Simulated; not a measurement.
Np34+, configuration [Kr] 4d10 4f13.

All-electron calculation, scalar-relativistic Kohn-Sham, LDA (Slater exchange, VWN5 correlation), spin-polarised, spherical densities, finite nucleus; open shells are filled with parallel spins first (spin-orbit coupling, left out, can overturn this in heavy ions); Fermi nuclear charge, rms radius 5.7436 fm. Program: a radial shooting solver on a logarithmic mesh with Libxc functionals.

Energy parts (hartree):
| part | energy |
|---|---|
| total | -28168.2113 |
| kinetic | 33302.9631 |
| electron-nucleus | -69038.8857 |
| Hartree | 7992.0918 |
| exchange-correlation | -424.3805 |

Orbitals (lengths in bohr, moments of r in powers of bohr):
orbital,occ.,eigenvalue (hartree),<r>,<r^2>
1s up,1,-4411.407,0.01345,0.0002543
1s down,1,-4411.407,0.01345,0.0002543
2s up,1,-860.7137,0.05641,0.003790
2s down,1,-860.7107,0.05641,0.003790
2p up,3,-720.1179,0.05267,0.003403
2p down,3,-720.1153,0.05267,0.003402
3s up,1,-246.8923,0.1454,0.02420
3s down,1,-246.8451,0.1453,0.02420
3p up,3,-207.8957,0.1496,0.02600
3p down,3,-207.8461,0.1496,0.02599
3d up,5,-174.5967,0.1360,0.02161
3d down,5,-174.5571,0.1360,0.02161
4s up,1,-90.61214,0.3108,0.1088
4s down,1,-90.54449,0.3108,0.1089
4p up,3,-77.62199,0.3330,0.1256
4p down,3,-77.55876,0.3330,0.1257
4d up,5,-64.82292,0.3412,0.1334
4d down,5,-64.76097,0.3413,0.1335
4f up,7,-51.52488,0.3278,0.1238
4f down,6,-51.45534,0.3279,0.1239
5s up,0,-44.99882,0.5855,0.3818
5s down,0,-44.96726,0.5858,0.3821
5p up,0,-40.02191,0.6297,0.4431
5p down,0,-39.99425,0.6300,0.4435

The highest occupied level is 4f down at -1400.2 eV. Spin moment in Bohr magnetons: 1. For comparison, the ionisation energy in NIST's Atomic Spectra Database is 1360 eV (theoretical). In exact Kohn-Sham theory the highest level is minus the ionisation energy; the functional's error, spin-orbit coupling or QED terms that a run lacks, the filling of open shells and the uncertainty of a tabulated value can all part the two. The electron density at the nucleus is 7.418e+06 e/bohr^3 (large components only). The density falls to 0.001 e/bohr^3 at r = 1.07 bohr.

The calculation behind this took 0.22 s of wall time on one thread (processor not recorded).
